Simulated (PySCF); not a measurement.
C6H14BO2, charge +1, singlet, at a GFN2-xTB geometry (a state made from the parent by changing its charge). Base run: PySCF with HF/STO-3G.

Here is a job for PySCF.
```python
from pyscf import gto, scf

mol = gto.M(
    atom='''
C     2.963180    1.184768    0.620944
C     2.580520    0.148796   -0.420691
C     3.123483   -1.235771   -0.115631
O     1.137012    0.072923   -0.495359
B    -0.000679   -0.118585   -0.066264
O    -1.138734   -0.373725    0.327274
C    -2.581144   -0.257779    0.359793
C    -2.949668    1.175570    0.697980
C    -3.134673   -0.718855   -0.976587
H     4.042996    1.301420    0.625637
H     2.644163    0.870042    1.611905
H     2.516658    2.149268    0.392757
H     2.886382    0.473387   -1.421739
H     2.785956   -1.956953   -0.855579
H     4.208889   -1.204796   -0.139043
H     2.806569   -1.564373    0.871447
H    -2.889039   -0.937524    1.162386
H    -4.028390    1.250121    0.800129
H    -2.628582    1.851780   -0.090988
H    -2.495866    1.482810    1.636798
H    -2.815829   -0.053206   -1.775328
H    -2.807062   -1.729912   -1.204591
H    -4.219868   -0.713091   -0.932646
''',
    basis='sto-3g',
    charge=1,
    spin=0,
    verbose=4,
)

mf = scf.RHF(mol)
mf.kernel()
```

Variants of this job, named by their change:

```json
[
 {"change": "base", "E (Eh)": "-404.62088", "HOMO (eV)": "-15.72", "HOMO-LUMO gap (eV)": "19.01", "core-seconds (rough)": "1", "outcome": "converged"},
 {"change": "functional = mn12l", "E (Eh)": "-405.59507", "HOMO (eV)": "-10.86", "HOMO-LUMO gap (eV)": "9.30", "core-seconds (rough)": "20", "outcome": "converged"},
 {"change": "functional = b3lyp", "E (Eh)": "?", "HOMO (eV)": "?", "HOMO-LUMO gap (eV)": "?", "core-seconds (rough)": "10", "outcome": "converged"},
 {"change": "functional = hse06", "E (Eh)": "-406.67090", "HOMO (eV)": "-11.69", "HOMO-LUMO gap (eV)": "9.67", "core-seconds (rough)": "30", "outcome": "converged"},
 {"change": "functional = b97-1", "E (Eh)": "-406.98507", "HOMO (eV)": "-11.81", "HOMO-LUMO gap (eV)": "10.06", "core-seconds (rough)": "10", "outcome": "converged"},
 {"change": "functional = scan", "E (Eh)": "-406.92408", "HOMO (eV)": "-10.84", "HOMO-LUMO gap (eV)": "8.50", "core-seconds (rough)": "20", "outcome": "converged"},
 {"change": "functional = b97m_v", "E (Eh)": "-", "HOMO (eV)": "-", "HOMO-LUMO gap (eV)": "-", "core-seconds (rough)": "-", "outcome": "cut at the time limit"},
 {"change": "functional = tpssh", "E (Eh)": "-407.17448", "HOMO (eV)": "-11.28", "HOMO-LUMO gap (eV)": "9.08", "core-seconds (rough)": "20", "outcome": "converged"},
 {"change": "functional = wb97x", "E (Eh)": "-407.02547", "HOMO (eV)": "-14.48", "HOMO-LUMO gap (eV)": "15.35", "core-seconds (rough)": "30", "outcome": "converged"},
 {"change": "functional = pbe0; dispersion = d3zero", "E (Eh)": "-406.64706", "HOMO (eV)": "-12.10", "HOMO-LUMO gap (eV)": "10.45", "core-seconds (rough)": "10", "outcome": "converged"},
 {"change": "functional = pbe; dispersion = d3bj", "E (Eh)": "?", "HOMO (eV)": "?", "HOMO-LUMO gap (eV)": "?", "core-seconds (rough)": "10", "outcome": "converged"},
 {"change": "functional = bp86", "E (Eh)": "?", "HOMO (eV)": "?", "HOMO-LUMO gap (eV)": "?", "core-seconds (rough)": "10", "outcome": "converged"},
 {"change": "functional = pbe0", "E (Eh)": "-406.63716", "HOMO (eV)": "-12.10", "HOMO-LUMO gap (eV)": "10.45", "core-seconds (rough)": "10", "outcome": "converged"}
]
```

**Question.** What belongs in the gaps?

**Answer.** 
- functional = b3lyp, E (Eh): -407.06439
- functional = b3lyp, HOMO (eV): -11.82
- functional = b3lyp, HOMO-LUMO gap (eV): 9.92
- functional = pbe; dispersion = d3bj, E (Eh): -406.55223
- functional = pbe; dispersion = d3bj, HOMO (eV): -10.55
- functional = pbe; dispersion = d3bj, HOMO-LUMO gap (eV): 7.71
- functional = bp86, E (Eh): -407.04986
- functional = bp86, HOMO (eV): -10.64
- functional = bp86, HOMO-LUMO gap (eV): 7.74

Total energies compare only within one method and basis.
